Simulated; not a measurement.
Values are calculated unless marked as measured or tabulated.
Kinetic energies: the exact non-interacting value of the Kohn-Sham orbitals and orbital-free approximations, in hartree. Species: As [Ar] 3d10 4s2 4p3; Rg [Rn] 5f14 6d10 7s1; Fr+ [Rn]; Rb [Kr] 5s1; Tl3+ [Xe] 4f14 5d10. Code: a radial shooting solver on a logarithmic mesh with Libxc functionals. Model: non-relativistic Kohn-Sham, PBE, spin-polarised, spherical densities, point nucleus. Every spin shell is full or empty, so the densities are truly spherical. Functionals are evaluated on that one density, not self-consistently.

functional           As       Rg      Fr+       Rb     Tl3+
exact           2234.14  40074.9  22474.7  2938.12  18959.3
Thomas-Fermi     2098.2    38415    21469   2767.4    18088
von Weizsacker   1067.0    12700   7733.7   1349.3   6684.9
TF + vW          3165.1    51115    29202   4116.7    24772
TF + vW/5        2311.6    40955    23015   3037.2    19425
LC94             2233.8    40092    22484   2939.6    18963
APBEK            2235.6    40097    22489   2941.8    18968
revAPBEK         2240.7    40143    22518   2948.0    18994
Perdew 92        2217.0    39829    22329   2917.6    18832
Thakkar          2222.9    39731    22298   2924.1    18811
PG1              2632.1    44459    25176   3438.2    21300
DePristo-Kress   2231.5    39996    22433   2936.2    18922
Ernzerhof        2224.8    39896    22373   2927.1    18870

Cost: 5 timed runs behind this needed 0.18 to 0.35 s of wall time each (median 0.25 s), on one thread (processor not recorded).
